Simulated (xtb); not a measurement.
BBr₂, charge +1, singlet, at a GFN2-xTB geometry (a state made from the parent by changing its charge), atoms displaced at random by about 0.02 Å a coordinate.

Input for xtb:
```
$ xtb mol.xyz --gfn 2 --chrg 1 --opt --json

# file mol.xyz
3

Br     0.01487684     0.00428430    -1.77360799
B     -0.02219785     0.03549681    -0.00080980
Br    -0.00854722     0.01515180     1.76539999
```

Q: What does this run give for the HOMO-LUMO gap, total energy at the end of the optimisation?

A: 
```json
{
 "HOMO-LUMO gap": "4.51 eV",
 "total_energy_at_the_end_of_the_optimisation": "-8.932337 Ha"
}
```
